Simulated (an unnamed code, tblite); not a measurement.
Species of one formula, C$_{4}$H$_{18}$N$_{4}$NiO$_{2}$ (triplet), each relaxed with PBE-D4/def2-SVP in the unnamed code.

The xTB rows come from tblite. Correlated methods freeze 15 core orbitals; core or outer-core shells of Ni are correlated, in sets that lack core-valence functions. Single mean-field runs in def2-TZVP are fitted with def2-universal-jkfit.

Run but left out: HF/STO-3G (A: ⟨S²⟩ 3.00, where a pure state has 2.00).

Other spin states weren't relaxed.

A: cis-Ni(OH)2(en)2 (C4H18N4NiO2)

Cartesian coordinates in Å:
```
C 0.790 -2.646 0.152
C -0.717 -2.740 0.413
C 0.711 2.460 -1.280
C -0.798 2.234 -1.420
N 1.109 -1.407 -0.582
N -1.137 -1.539 1.121
N 1.144 1.901 -0.007
N -1.119 0.801 -1.286
Ni 0.003 0.145 0.447
O 0.998 -0.492 2.089
O -0.977 1.627 1.415
H 0.981 0.245 2.729
H -0.948 1.405 2.365
H 0.993 -1.526 -1.598
H 2.087 -1.144 -0.416
H 1.147 -3.569 -0.360
H 1.301 -2.555 1.132
H -1.268 -2.822 -0.555
H -0.913 -3.693 0.965
H -0.489 -1.329 1.945
H -2.131 -1.518 1.367
H 0.506 2.216 0.791
H 2.140 2.025 0.193
H 0.908 3.555 -1.393
H 1.251 1.958 -2.119
H -1.299 2.736 -0.567
H -1.165 2.683 -2.371
H -1.011 0.302 -2.179
H -2.095 0.687 -0.989
```

B: trans-Ni(OH)2(en)2 (C₄H₁₈N₄NiO₂)

```tsv
atom	x (Å)	y (Å)	z (Å)
C1	2.278	-0.981	1.599
C2	2.219	-1.934	0.403
C3	-2.429	1.015	-1.377
C4	-2.018	2.116	-0.396
N5	1.645	0.289	1.260
N6	0.859	-1.978	-0.129
N7	-1.262	0.215	-1.740
N8	-1.225	1.550	0.689
Ni9	-0.007	-0.030	-0.032
O10	1.227	1.046	-1.270
O11	-1.231	-1.065	1.250
H12	1.744	0.409	-1.802
H13	-1.976	-1.423	0.728
H14	2.038	0.781	0.419
H15	1.591	0.925	2.062
H16	3.341	-0.889	1.929
H17	1.712	-1.431	2.444
H18	2.900	-1.564	-0.397
H19	2.613	-2.929	0.725
H20	0.115	-2.151	0.600
H21	0.764	-2.637	-0.908
H22	-0.428	0.783	-2.051
H23	-1.483	-0.511	-2.429
H24	-2.941	1.492	-2.248
H25	-3.177	0.349	-0.891
H26	-1.387	2.857	-0.933
H27	-2.938	2.653	-0.059
H28	-1.683	0.773	1.228
H29	-0.861	2.269	1.324
```

Task: Estimate their order by electronic energy at RPA@PBE/def2-TZVP, counted from the lowest.

Result: B (0.00) < A (0.01), in eV. Gaps under about 2 kJ/mol are ties within the noise of geometry and basis.

Task: Do the other levels pick the same lowest one?

Result: Not GFN1-xTB, GFN2-xTB. Energies above each level's lowest (eV):

```json
{"level": "GFN1-xTB", "A": "0.00", "B": "0.10"}
{"level": "GFN2-xTB", "A": "0.00", "B": "0.04"}
{"level": "HF/def2-TZVP", "A": "0.03", "B": "0.00"}
{"level": "PBE-D4/def2-SVP", "A": "0.17", "B": "0.00"}
{"level": "PBE-D4/def2-TZVP", "A": "0.12", "B": "0.00"}
{"level": "r2SCAN-D4/def2-TZVP", "A": "0.07", "B": "0.00"}
{"level": "B97M-V/def2-TZVP", "A": "0.06", "B": "0.00"}
{"level": "PBE0-D4/def2-SVP", "A": "0.15", "B": "0.00"}
{"level": "PBE0-D4/def2-TZVP", "A": "0.10", "B": "0.00"}
{"level": "RPA@PBE/def2-TZVP", "A": "0.01", "B": "0.00"}
{"level": "MP2/def2-TZVP", "A": "0.03", "B": "0.00"}
```
Point groups (tolerance 0.1 Å): A C2, B C2. A and B have the same bonds, so they are conformers or stereoisomers.

Cost: 20 timed runs behind this (inputs of 29 atoms), on 1 to 2 threads of AMD EPYC 7R13, plus one NVIDIA H100 GPU for 16 of the runs. Among them: PBE-D4/def2-SVP single point in the unnamed code (2 runs), 3 to 3.6 s each on one NVIDIA H100 GPU, with 2 threads; PBE0-D4/def2-SVP single point in the unnamed code (2 runs), 3.7 to 4.6 s each on one NVIDIA H100 GPU, with 2 threads; PBE-D4/def2-TZVP single point in the unnamed code (2 runs), 3.8 to 4.7 s each on one NVIDIA H100 GPU, with 2 threads; r2SCAN-D4/def2-TZVP single point in the unnamed code (2 runs), 4.5 to 5 s each on one NVIDIA H100 GPU, with 2 threads; B97M-V/def2-TZVP single point in the unnamed code (2 runs), 6.5 s each on one NVIDIA H100 GPU, with 2 threads. The hosts and some GPUs were shared, and the unnamed code was a development build.
